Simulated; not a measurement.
Reactions of BClH6OSi2 (`BO[SiH]([SiH3])Cl`).

Isolated molecules relaxed with PBE0-D4/def2-TZVP; ΔE leaves out vibrations. CCSD(T)/CBS is the MP2 limit (def2-TZVPP, def2-QZVPP) plus CCSD(T) − MP2 in def2-TZVPP, frozen cores. This one scheme is used for every species. DFT in def2-TZVPP. For Se outer-core shells are correlated without core-valence functions, which leaves a few kJ/mol of doubt a bond. Scalar relativity is left out up to krypton. One conformer a species, not always the lowest.

```
                                                                    reaction  PBE-D4 (kcal/mol)
`BO[SiH]([SiH3])Cl` + `Cl[SiH2][SeH]` → `B[Se][SiH2]Cl` + `O[SiH]([SiH3])Cl`                7.9
                 `BO[SiH]([SiH3])Cl` + `CBCl` → `BCBCl` + `O[SiH]([SiH3])Cl`               26.8
                       `BO[SiH]([SiH3])Cl` + H–F → `BF` + `O[SiH]([SiH3])Cl`               -2.8
                       `BO[SiH]([SiH3])Cl` + NH₃ → `BN` + `O[SiH]([SiH3])Cl`               -4.8
                   `BO[SiH]([SiH3])Cl` + `OCS` → `BSCO` + `O[SiH]([SiH3])Cl`                1.2
           `BO[SiH]([SiH3])Cl` + `O[SiH3]` → `O[SiH2][SiH]([SiH3])Cl` + `BO`               14.2
```

(1) Give the CCSD(T)/CBS values in the same order. (Best estimate.)

Largest T1 diagnostic: 0.014, for `BSCO`.

## Answers

(1) The program gave: 9.5, 28.2, -1.5, -2.5, 4.7, 21.0 kcal/mol.

Wall times of runs on species here (2 to 12 atoms): PBE-D4/def2-TZVPP single point (15 runs), 0.2 to 4.1 s each on 2 to 4 threads; PBE0-D4/def2-TZVP vibrational analysis (12 runs), 1.2 s to 3.2 min each on 2 threads. They ran on various AMD EPYC, Arm Neoverse and Intel Xeon processors (where recorded). Some hosts were shared, and the program was a development build.
